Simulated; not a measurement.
Bi+, 82 electrons, occupied as [Xe] 4f14 5d9.75 6s2 6p2 6d0.25 (fractional occupations, a model configuration). Method: scalar-relativistic Kohn-Sham, OLYP, spin-polarised, spherical densities, finite nucleus; open shells are filled with parallel spins first (spin-orbit coupling, left out, can overturn this in heavy ions); Fermi nuclear charge, rms radius 5.5211 fm; computed with a radial shooting solver on a logarithmic mesh with Libxc functionals.

Normalised radial functions P(r) = r R(r), r in bohr:

r,5d down,7s up
0.001371,0.0000,0.0168
0.001903,0.0001,0.0207
0.002642,0.0002,0.0248
0.003667,0.0004,0.0289
0.005091,0.0009,0.0318
0.007067,0.0023,0.0322
0.009811,0.0053,0.0281
0.01362,0.0122,0.0170
0.01891,0.0270,-0.0021
0.02625,0.0572,-0.0266
0.03643,0.1124,-0.0467
0.05017,0.1968,-0.0456
0.06965,0.3004,-0.0100
0.09669,0.3607,0.0468
0.1342,0.2685,0.0689
0.1863,-0.0423,0.0063
0.2587,-0.4216,-0.0872
0.3591,-0.4966,-0.0690
0.4984,-0.0488,0.0762
0.6919,0.6358,0.1469
0.9605,1.0187,0.0002
1.333,0.8877,-0.2106
1.851,0.4996,-0.2228
2.549,0.1884,0.0221
3.539,0.0435,0.3473
4.912,0.0055,0.4895
6.819,0.0003,0.3796
9.466,0.0000,0.1690
13.14,0.0000,0.0371
18.24,0.0000,0.0030

5d down: eigenvalue -37.154 eV, 2 radial nodes at r = 0.180, 0.511 bohr, <r> = 1.21 bohr, 90 % of the charge inside 1.81 bohr. 7s up (empty): eigenvalue -5.229 eV, 6 radial nodes at r = 0.0183, 0.0740, 0.190, 0.426, 0.961, 2.49 bohr, <r> = 5.59 bohr, 90 % of the charge inside 8.11 bohr.

The calculation behind this took 0.35 s of wall time on one thread (processor not recorded).
